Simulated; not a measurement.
Question: Charge is removed step by step from the 2s1/2 level of Xe+, starting from [Kr] 4d10 5s2 5p5. Method: Dirac Kohn-Sham, PBEsol, spin-unpolarised, spherical densities, finite nucleus; open shells are shared between the two j in proportion to 2j + 1; Fermi nuclear charge, rms radius 4.7859 fm; computed with a radial shooting solver on a logarithmic mesh with Libxc functionals. At the starting occupation the eigenvalue is -5351.0 eV. Estimate the energy to remove one whole electron from this level, the eigenvalue at the end, and how far E(n) bends from a straight line.

Answer: Delta-SCF 5417.6 eV; final eigenvalue -5484.7 eV; the deviation from the straight line is -16.715 eV at 0.5 electron removed, the largest on the grid computed. Slater's transition state (half an electron removed) gives 5417.5 eV. Integrating minus the eigenvalue over the occupation (Janak's theorem) gives 5417.6 eV. The mean slope of the eigenvalue, de/dn, is 134 eV per electron.

Run times: 11 timed runs behind this took 0.12 to 0.13 s of wall time each (median 0.12 s), on one thread (processor not recorded).
